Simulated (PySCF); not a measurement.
All values below come from TPSSh-D3(BJ)/def2-TZVP // PBE-D3(BJ)/def2-SVP run with PySCF 2.14.0. Isolated molecules, 0 K electronic values unless said otherwise. One relaxed conformer stands for a flexible species; it need not be the lowest. 

Reference species: [Cd(NH2)(OCH3)] (neutral, multiplicity 1).

The coordination number is 2, the charge on the central atom (Mulliken) is 0.77 e and the mean distance from the central atom to its bonded neighbours comes out as 2.005 Å.

Changed species: [Cd(NH2)(OH)] (Y = OH; the reference has Y = OCH3).

Question: Give the shifts of the coordination number, charge on the central atom (Mulliken) and mean distance from the central atom to its bonded neighbours.

Answer: the coordination number hardly moves; the charge on the central atom (Mulliken) hardly moves; the mean distance from the central atom to its bonded neighbours decreases by 0.003 Å, to 2.002 Å.
